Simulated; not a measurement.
Ionisation ladder of berkelium, from Bk I to Bk IX. Each ion is in the ground configuration listed by NIST, and IE = E(next ion) - E(this ion). Method: Dirac Kohn-Sham, PBEsol, spin-unpolarised, spherical densities, finite nucleus; open shells fill j = l - 1/2 first; Fermi nuclear charge, rms radius 5.82 fm (estimated from 0.836 A^(1/3) + 0.57 fm); computed with a radial shooting solver on a logarithmic mesh with Libxc functionals.

species  configuration  E (hartree)  IE, Delta-SCF (eV)  -e(HOMO) (eV)   HOMO  <r> HOMO (bohr)  IE, NIST (eV)       kind  error (eV)
Bk I      [Rn] 5f9 7s2  -32191.5605               6.545          2.656  5f7/2             1.29          6.198       exp.      +0.347
Bk II     [Rn] 5f9 7s1  -32191.3200              12.070          9.142  5f7/2             1.27           11.9  semi-emp.      +0.170
Bk III        [Rn] 5f9  -32190.8764              23.448         16.591  5f7/2             1.25           21.6  semi-emp.      +1.848
Bk IV         [Rn] 5f8  -32190.0147              38.284         30.604  5f7/2             1.18           36.0  semi-emp.      +2.284
Bk V          [Rn] 5f7  -32188.6078              54.539         46.197  5f7/2             1.13             56     theory      -1.461
Bk VI         [Rn] 5f6  -32186.6035              73.894         64.867  5f5/2             1.07             70     theory      +3.794
Bk VII        [Rn] 5f5  -32183.8880              92.633         83.096  5f5/2             1.03             90     theory      +2.633
Bk VIII       [Rn] 5f4  -32180.4838              121.68         102.33  5f5/2             1.01            114     theory        +7.7
Bk IX     [Hg] 5f6 6p3  -32176.0122              124.78         111.72  5f5/2             1.02            130     theory        -5.2

Reference values: NIST Atomic Spectra Database (exp. = measured, semi-emp. = semi-empirical, theory = theoretical value adopted there). Errors are taken from the NIST values before rounding. The ionisation energy per charge of the ion left behind rises most, in proportion, at Bk III ([Rn] 5f9), from 6.035 to 7.816 eV. Against the entries that are not theoretical the mean signed error is +5.5 % and the largest +8.6 %. Spin polarisation and multiplet splitting are left out, so open shells lie too high by an amount that depends on their filling.

Beside tabulated values, note that spin-unpolarised runs miss the spin-polarisation part of the exchange energy of open shells.

Timing: 10 timed runs behind this took 0.13 to 2.4 s of wall time each (median 0.15 s), on one thread (processor not recorded).
